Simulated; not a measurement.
A nudged elastic band was laid between two geometries of C₂H₈AlN (12 atoms, charge 0, multiplicity 1).

Theory: UKS B3LYP-D4/6-31G*.

```json
{"movable images": "9", "climbing image": "yes", "spring": "5.0 eV/Å²", "optimiser": "quadratic models (default)", "start path": "through a guess of the saddle point", "force threshold": "0.05 eV/Å", "iteration limit": "20", "end points": "relaxed"}
```

Initial state:

```xyz
12
Properties=species:S:1:pos:R:3
Al -0.011 -0.166 0.062
C 0.474 1.260 1.327
N -0.096 -1.844 0.670
H 0.103 -2.129 1.622
C -0.405 0.154 -1.838
H -0.351 1.972 1.458
H 1.331 1.843 0.966
H 0.734 0.877 2.321
H -0.342 -2.653 0.112
H -1.091 1.000 -1.973
H -0.855 -0.717 -2.331
H 0.509 0.404 -2.395
```

Final state:

```xyz
12
Properties=species:S:1:pos:R:3
Al -0.326 -1.397 -0.901
C 0.458 1.057 1.667
N -0.166 -2.413 0.396
H 0.357 -0.031 1.711
C -0.393 0.228 -1.979
H -0.514 1.512 1.452
H 1.173 1.335 0.886
H 0.820 1.430 2.629
H -0.193 -3.376 0.693
H -0.595 1.085 -1.329
H -1.181 0.173 -2.736
H 0.562 0.397 -2.487
```

Question: What changes between the two ends?

Answer: Bonds broken: Al1–C2, N3–H4. Bonds formed: C2–H4. C2H8AlN becomes CH4 + CH4AlN.

Question: What energy profile does the band end with?

Answer: The run converged. The highest image is number 6 of 0 to 10, 73.7 kcal/mol above the first end and 18.4 kcal/mol above the last; the last end lies 55.2 kcal/mol above the first. Neighbouring images differ by up to 1.2 eV, so the band resolves the path poorly. A vibrational analysis at the climbing image gives one clearly imaginary mode, 1410i cm⁻¹: a first-order saddle point. The orbitals were unrestricted but ended closed-shell.

```csv
image,path coordinate (Å),energy (kcal/mol),Al1–C2 (Å),N3–H4 (Å),C2–H4 (Å)
0,0.00,0.0,1.97,1.01,3.42
1,0.45,0.7,1.96,1.01,3.21
2,0.90,2.9,1.96,1.02,2.94
3,1.35,7.7,1.96,1.02,2.62
4,1.80,18.7,1.98,1.02,2.22
5,2.26,46.7,2.07,1.11,1.77
6,2.71,73.7,2.21,1.48,1.33
7,3.25,62.9,2.62,1.90,1.12
8,3.80,57.3,3.03,2.24,1.10
9,4.34,55.4,3.44,2.57,1.09
10,4.89,55.2,3.64,2.77,1.09
```

Question: What is the geometry of the highest image?

Answer: 
```xyz
12
Properties=species:S:1:pos:R:3
Al -0.162 -0.620 -0.280
C 0.412 0.741 1.366
N -0.040 -1.882 0.855
H 0.273 -0.575 1.466
C -0.424 0.328 -1.971
H -0.469 1.392 1.302
H 1.242 1.193 0.805
H 0.727 0.770 2.417
H -0.130 -2.882 0.988
H -0.984 1.260 -1.837
H -0.981 -0.303 -2.675
H 0.537 0.578 -2.436
```

The band took 15 iterations and about 26 core-minutes.

Run time: 13 min on 2 threads of AMD EPYC 7571, on a shared host, peak memory 0.24 GiB.
